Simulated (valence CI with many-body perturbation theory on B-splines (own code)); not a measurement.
# E1 transitions of Cm LXVI

Calculated by valence CI with perturbative core correlation (CI+MBPT): three valence electrons over a frozen Dirac-Fock core [Ar] 3d10, radial functions for each j: 11 s, 11 p, 9 d, 7 f, 5 g, 2 h, 1 i, with the one-electron correlation potential Σ1 (screened to all orders), the two-electron term Σ2, the three-electron term Σ3, Breit, model QED; selected single and double excitations, second order for the rest (own B-spline code, finite nucleus).

The last digits are not significant, and no measured levels were compared; by estimate large intervals hold to a few tenths of a per cent, small ones and those within an open d or f shell to about a per cent.

Lines 1 to 50 of 281 in falling wavelength, among levels below 108.58 Ry, chosen from the strongest by gf and those to the six lowest levels. Wavelengths and rates use the calculated energies. Electric multipoles are in the length gauge, E1 and E2 with the static RPA response of the core. Weak lines are less certain than strong ones. Lines between different terms over intervals too small for the method are left out, as are lines whose strength nearly cancels. The highest levels of a list are the least certain.

Levels are named by their leading jj configuration (3d3/2^4 stands for four electrons in 3d with j = 3/2), which in mixed levels can hold well under half, so a name can repeat and another be missing. Letters in brackets count levels of one name in rising energy.

```tsv
λ vac (Å)	Upper	Lower	A (s⁻¹)	S (a.u.)
91.69	(4p1/2 4p3/2 4d3/2) J=7/2	(4s 4p3/2 4d3/2) J=5/2 [b]	1.64e+10	5.00e-02
89.15	(4s 4p1/2 4d3/2) J=5/2	(4s^2 4d3/2) J=3/2	2.82e+10	5.91e-02
89.10	(4s 4p1/2 4p3/2) J=3/2 [a]	(4s^2 4p3/2) J=3/2	5.88e+09	8.22e-03
86.23	(4p1/2 4p3/2 4d5/2) J=9/2	(4s 4p3/2 4d5/2) J=7/2 [b]	1.49e+10	4.73e-02
84.25	(4p1/2 4p3/2 4d5/2) J=7/2 [b]	(4s 4p3/2 4d5/2) J=5/2 [b]	2.95e+10	6.98e-02
83.62	(4p1/2 4p3/2^2) J=5/2	(4s 4p3/2^2) J=3/2	2.52e+10	4.37e-02
83.14	(4p1/2^2 4d3/2) J=3/2	(4s 4p1/2 4d3/2) J=3/2 [b]	2.80e+10	3.17e-02
82.63	(4s 4p1/2 4f5/2) J=7/2	(4s^2 4f5/2) J=5/2	4.32e+10	9.63e-02
82.20	(4s 4p1/2 4d5/2) J=7/2	(4s^2 4d5/2) J=5/2	4.02e+10	8.80e-02
81.56	(4s 4p1/2 4p3/2) J=5/2	(4s^2 4p3/2) J=3/2	3.46e+10	5.55e-02
81.30	(4s 4p1/2 4f7/2) J=9/2	(4s^2 4f7/2) J=7/2	5.25e+10	1.39e-01
81.18	(4p1/2^2 4d3/2) J=3/2	(4s 4p1/2 4d3/2) J=1/2	2.55e+10	2.69e-02
80.07	(4p1/2 4p3/2 4d3/2) J=5/2 [b]	(4s 4p3/2 4d3/2) J=5/2 [b]	1.77e+10	2.69e-02
79.80	(4p1/2 4p3/2 4d5/2) J=9/2	(4s 4p3/2 4d5/2) J=7/2 [a]	1.91e+10	4.78e-02
79.68	(4p1/2 4p3/2 4d3/2) J=5/2 [a]	(4s 4p3/2 4d3/2) J=5/2 [a]	2.77e+10	4.15e-02
79.46	(4s 4p1/2 4f7/2) J=7/2 [b]	(4s^2 4f7/2) J=7/2	4.17e+10	8.27e-02
79.30	(4p1/2 4p3/2 4d3/2) J=5/2 [a]	(4s 4p3/2 4d3/2) J=3/2 [a]	1.74e+10	2.57e-02
79.18	(4s 4p1/2 4f5/2) J=5/2 [b]	(4s^2 4f5/2) J=5/2	4.09e+10	6.02e-02
78.82	(4p1/2 4p3/2 4d5/2) J=3/2 [b]	(4s 4p3/2 4d5/2) J=3/2 [b]	3.22e+10	3.12e-02
78.80	(4s 4p1/2 4f5/2) J=3/2	(4s^2 4f5/2) J=5/2	4.92e+10	4.75e-02
78.61	(4p1/2 4p3/2 4d5/2) J=1/2	(4s 4p3/2 4d5/2) J=3/2 [b]	5.23e+10	2.51e-02
78.52	(4s 4p1/2 4d3/2) J=1/2	(4s^2 4d3/2) J=3/2	5.07e+10	2.42e-02
78.38	(4s 4p1/2 4f7/2) J=5/2	(4s^2 4f7/2) J=7/2	4.94e+10	7.05e-02
77.99	(4p1/2 4p3/2 4d5/2) J=5/2 [a]	(4s 4p3/2 4d5/2) J=3/2 [a]	2.18e+10	3.06e-02
77.96	(4p1/2^2 4p3/2) J=3/2	(4s 4p1/2 4p3/2) J=3/2 [b]	3.76e+10	3.51e-02
77.79	(4s 4p1/2 4d5/2) J=5/2 [b]	(4s^2 4d5/2) J=5/2	3.95e+10	5.50e-02
77.62	(4p1/2 4p3/2 4d3/2) J=3/2 [a]	(4s 4p3/2 4d3/2) J=3/2 [a]	3.11e+10	2.87e-02
77.49	(4p1/2 4p3/2 4d3/2) J=7/2	(4s 4p3/2 4d3/2) J=7/2	3.42e+10	6.29e-02
77.45	(4s 4p1/2^2) J=1/2	(4s^2 4p1/2) J=1/2	8.08e+10	3.70e-02
77.02	(4p1/2^2 4d5/2) J=5/2	(4s 4p1/2 4d5/2) J=3/2	4.26e+10	5.76e-02
76.77	(4s 4p1/2 4d3/2) J=3/2 [b]	(4s^2 4d3/2) J=3/2	3.50e+10	3.13e-02
76.67	(4s 4p1/2 4d5/2) J=3/2	(4s^2 4d5/2) J=5/2	5.22e+10	4.64e-02
76.08	(4p1/2 4p3/2 4d5/2) J=3/2 [b]	(4s 4p3/2 4d5/2) J=1/2	4.03e+10	3.50e-02
75.92	(4p1/2^2 4d5/2) J=5/2	(4s 4p1/2 4d5/2) J=5/2 [b]	5.22e+10	6.76e-02
75.77	(4p1/2 4p3/2 4d5/2) J=5/2 [b]	(4s 4p3/2 4d5/2) J=7/2 [b]	2.93e+10	3.77e-02
75.69	(4p1/2 4p3/2 4d5/2) J=7/2 [b]	(4s 4p3/2 4d5/2) J=7/2 [b]	1.42e+10	2.43e-02
75.63	(4p1/2^2 4f5/2) J=5/2	(4s 4p1/2 4f5/2) J=3/2	5.17e+10	6.62e-02
75.38	(4p1/2 4p3/2^2) J=1/2	(4s 4p3/2^2) J=1/2	8.18e+10	3.46e-02
75.29	(4p1/2^2 4f5/2) J=5/2	(4s 4p1/2 4f5/2) J=5/2 [b]	6.33e+10	7.99e-02
75.04	(4p1/2^2 4f7/2) J=7/2	(4s 4p1/2 4f7/2) J=5/2	7.21e+10	1.20e-01
74.07	(4p1/2^2 4f7/2) J=7/2	(4s 4p1/2 4f7/2) J=7/2 [b]	7.37e+10	1.18e-01
74.03	(4p1/2 4p3/2 4d5/2) J=3/2 [a]	(4s 4p3/2 4d5/2) J=5/2 [a]	7.43e+10	5.95e-02
73.73	(4p1/2 4p3/2 4d5/2) J=5/2 [a]	(4s 4p3/2 4d5/2) J=5/2 [a]	2.84e+10	3.37e-02
73.48	(4s 4p1/2 4p3/2) J=3/2 [b]	(4s^2 4p3/2) J=3/2	5.31e+10	4.16e-02
72.55	(4p1/2^2 4f7/2) J=7/2	(4s 4p1/2 4f7/2) J=9/2	1.05e+11	1.59e-01
72.41	(4p1/2^2 4f5/2) J=5/2	(4s 4p1/2 4f5/2) J=7/2	1.09e+11	1.22e-01
72.37	(4s 4p1/2 4p3/2) J=1/2	(4s^2 4p3/2) J=3/2	6.13e+10	2.29e-02
72.27	(4p1/2^2 4d3/2) J=3/2	(4s 4p1/2 4d3/2) J=5/2	1.19e+11	8.89e-02
72.14	(4p1/2^2 4d5/2) J=5/2	(4s 4p1/2 4d5/2) J=7/2	1.08e+11	1.20e-01
71.05	(4p1/2 4p3/2 4d5/2) J=7/2 [a]	(4s 4p3/2 4d5/2) J=9/2	8.82e+10	1.25e-01
```

Timing: the run behind this took 1.9 min of wall time on one thread of AMD EPYC 7B13 (Zen 3). The host was shared with other jobs.
